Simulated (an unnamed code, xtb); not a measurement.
Ranking isomers of C3H8OSeSi2

3 gas-phase structures of C3H8OSeSi2, from a drawn sample of its isomers (lower ones may exist). Each was relaxed with GFN2-xTB; where two conformers were screened, the lower at r2SCAN-D4/def2-SVP is listed:

A. `[SiH3][Se][Si@@H]1C=CCO1`, a singlet
B. `[SiH3][Se]C1=CC[SiH2]O1`, a singlet
C. `[SiH3]O[Si@@H]1C=CC[Se]1`, a singlet

Which do you expect lowest at r2SCAN-D4/def2-SVP, and how would the others follow?

Calculated order at r2SCAN-D4/def2-SVP: C (0.0), A (15.9), B (41.2) kcal/mol.

Energies above the lowest of each column, in kcal/mol; the last columns are at B3LYP-D3(BJ)/def2-SVP geometries:

```tsv
structure	GFN2-xTB	HF/STO-3G	r2SCAN-D4/def2-SVP	B3LYP-D3(BJ)/def2-SVP	CCSD(T)/def2-SVP + ΔMP2/def2-TZVPP
C	0.0	4.5	0.0	0.0	0.0
A	21.0	0.0	15.9	17.6	22.6
B	27.8	14.0	41.2	42.1	48.7
```

CCSD(T)/def2-SVP + ΔMP2/def2-TZVPP puts C lowest; HF/STO-3G picks A. Flexible structures stand in one conformer each, not always the lowest. The ΔMP2 step shifts differences by up to 5.9 kcal/mol, which makes them less sure. ΔMP2 is the change of the MP2 energy from the smaller to the larger basis.

Programs: unnamed code, xtb 6.7.1.

Wall times with 15 atoms in the input: unnamed code (15 runs), 0.36 to 86 s each. They ran on 4 threads of Arm Neoverse V1. The hosts were shared, so the times are rough. The unnamed code was a development build.
